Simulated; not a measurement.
`C[SiH2][SiH](C)F` + silanol → `C[SiH2]O[SiH3]` + `C[SiH2]F` at 700 K and 1 bar (cleavage of the Si–Si bond).

Gas-phase electronic energies from the program, PBE0-D4/def2-TZVP geometries. CCSD(T)/CBS adds triple-zeta CCSD(T) − MP2 to the extrapolated MP2 energy (def2 sets, frozen cores). This one scheme is used for every species. Each species was taken in one conformer, which may not be the lowest.

```csv
species,CCSD(T)/CBS energy (Eh),H − E (kJ/mol),S (J/(mol·K))
`C[SiH2][SiH](C)F`,-759.55623,369.6,542.8
`O[SiH3]`,-366.69042,144.6,321.7
`C[SiH2]O[SiH3]`,-696.28988,305.1,501.1
`C[SiH2]F`,-430.00374,203.1,369.0
```

H − E and S are ideal-gas, rigid-rotor, harmonic terms from PBE0-D4/def2-TZVP, for one conformer and one mirror image of each species. 1 Eh = 2625.50 kJ/mol, R = 8.31446 J/(mol·K).

Task: By hand: ΔE, ΔH, ΔS and ΔG.

Result: ΔE = (-696.28988) + (-430.00374) − (-759.55623) − (-366.69042) = -0.04697 Eh = -123.3 kJ/mol. Δ(H − E) = 305.1 + 203.1 − 369.6 − 144.6 = -6.0, so ΔH = -129.3 kJ/mol. ΔS = 501.1 + 369.0 − 542.8 − 321.7 = 5.6 J/(mol·K). ΔG = -129.3 − 700 × (5.6)/1000 = -133.2 kJ/mol.

Task: By hand: the equilibrium constant, and the temperature at which ΔG would vanish if ΔH and ΔS stayed fixed.

Result: log₁₀ K = −ΔG/(RT ln 10) = 9.9. ΔH and −TΔS have one sign here, so there is no such temperature. One of them is within its doubt of zero, so this could turn.

The number of gas molecules stays the same, so ΔS is small and ΔH decides. A doubt of 5 kJ/mol in ΔE shifts log₁₀ K by 0.4 here. Other conformers and mirror images would add mixing entropy, several J/(mol·K) or more a flexible species. Modes under 60 cm⁻¹, often nearly free rotors, make the harmonic entropy too high. These are equilibria of isolated gas molecules and say nothing of rates. Largest T1 diagnostic: 0.011 (customary marks: 0.02 for closed shells, 0.045 for open ones).

Wall-clock times of runs on species here (6 to 14 atoms): PBE0-D4/def2-TZVP relaxation (4 runs), 6 to 47 s each; PBE0-D4/def2-TZVP vibrational analysis (4 runs), 22 s to 6.1 min each. They ran on 2 to 4 threads of AMD EPYC 7R13 or AMD EPYC 9R45 (where recorded). Some hosts were shared, and the program was a development build.
